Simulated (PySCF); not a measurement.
Positional isomers: azulene methoxy. Isolated molecules, 0 K electronic values unless said otherwise. One relaxed conformer stands for each flexible species; it need not be the lowest. Strings in code marks are SMILES.

Computed with B3LYP-D3(BJ)/def2-TZVP // PBE0-D4/def2-SVP (PySCF). B3LYP has the VWN-RPA correlation part, as in Gaussian. Delta-SCF ions had no search for a lower state. 

```json
[
 {"species": "`COc1cc2cccccc-2c1` (C–O–C–C torsion 0°)", "LUMO (eV)": "-1.93", "HOMO–LUMO gap (eV)": "3.59", "vertical ionisation energy (Delta-SCF) (eV)": "7.25"},
 {"species": "`COc1ccc2cccc-2cc1` (C–O–C–C torsion 0°)", "LUMO (eV)": "-1.88", "HOMO–LUMO gap (eV)": "3.51", "vertical ionisation energy (Delta-SCF) (eV)": "7.11"},
 {"species": "`COc1cccc2cccc-2c1` (C–O–C–C torsion 180°)", "LUMO (eV)": "-2.22", "HOMO–LUMO gap (eV)": "2.98", "vertical ionisation energy (Delta-SCF) (eV)": "6.90"}
]
```
